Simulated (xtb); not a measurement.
C7H5N, charge -1, doublet, geometry from GFN2-xTB (a state made from the parent by changing its charge; the spin is typed, not shown lowest).

xtb was given this input:
```
$ xtb mol.xyz --gfn 2 --chrg -1 --uhf 1 --json

# file mol.xyz
13

N      3.14477028     0.55962815     0.02102041
C      1.98836060     0.35383906     0.01329069
C      0.63963724     0.11382676     0.00427549
C     -0.31643688     1.18338098     0.09267460
C     -1.65509743     0.92942545     0.08252361
C     -2.15309489    -0.38315438    -0.01439181
C     -1.23165529    -1.44313803    -0.10181937
C      0.11244861    -1.21968175    -0.09403811
H      0.05563323     2.20050760     0.16787074
H     -2.36035453     1.75536716     0.15055924
H     -3.21939165    -0.57290741    -0.02151920
H     -1.60774906    -2.46151173    -0.17708301
H      0.81349831    -2.04584114    -0.16206125
```

Question: What does this run give for the partial charges in atom order, total energy?

Answer: 
| Quantity | Value |
|---|---|
| partial charges in atom order | N1 -0.45, C2 0.06, C3 -0.06, C4 -0.06, C5 -0.05, C6 -0.10, C7 -0.05, C8 -0.06, H9 -0.04, H10 -0.04, H11 -0.05, H12 -0.04, H13 -0.04 |
| total energy | -20.571651 Ha |
